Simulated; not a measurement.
Results of a calculation; reference values are marked as such.
All-electron atom: Cf35+ in [Kr] 4d10 4f14 5s2 5p1. Code: a radial shooting solver on a logarithmic mesh with Libxc functionals. Model: scalar-relativistic Kohn-Sham, exchange-only LDA, spin-polarised, spherical densities, point nucleus; open shells are filled with parallel spins first (spin-orbit coupling, left out, can overturn this in heavy ions).

Normalised radial functions P(r) = r R(r), r in bohr:

```
   r/bohr * 4d down, o 5s down (the largest magnitude, 1.92, reaches the edge; | marks zero, & curves that meet)
0.0005131                             * o
0.0006627                             * o
 0.000863                             *  o
 0.001115                             *  o
 0.001452                             *   o
 0.001875                             *   o
 0.002442                             *    o
 0.003154                             *    o
 0.004107                             *    o
 0.005305                             *    o
 0.006853                             *   o
 0.008923                             *  o
  0.01153                             |*o
  0.01501                            o|*
  0.01939                         o   | *
  0.02525                       o     |   *
  0.03261                      o      |     *
  0.04246                       o     |         *
  0.05485                            o|             *
  0.07085                             |     o          *
  0.09226                             |         o      *
   0.1192                             |       o  *
   0.1552                           & |
   0.2005             *  o            |
    0.261  *             o            |
   0.3372  *                          |o
   0.4391           *                 |                  o
   0.5672                    *        |                      o
   0.7326                           * |              o
    0.954                             *    o
    1.232                             *o
    1.605                             &
```

4d down: eigenvalue -1974.1 eV, 1 radial node at r = 0.151 bohr, <r> = 0.318 bohr, 90 % of the charge inside 0.467 bohr. 5s down: eigenvalue -1367.7 eV, 4 radial nodes at r = 0.0136, 0.0571, 0.148, 0.331 bohr, <r> = 0.543 bohr, 90 % of the charge inside 0.756 bohr.

Time and hardware: the run behind this took 0.28 s of wall time on one thread (processor not recorded).
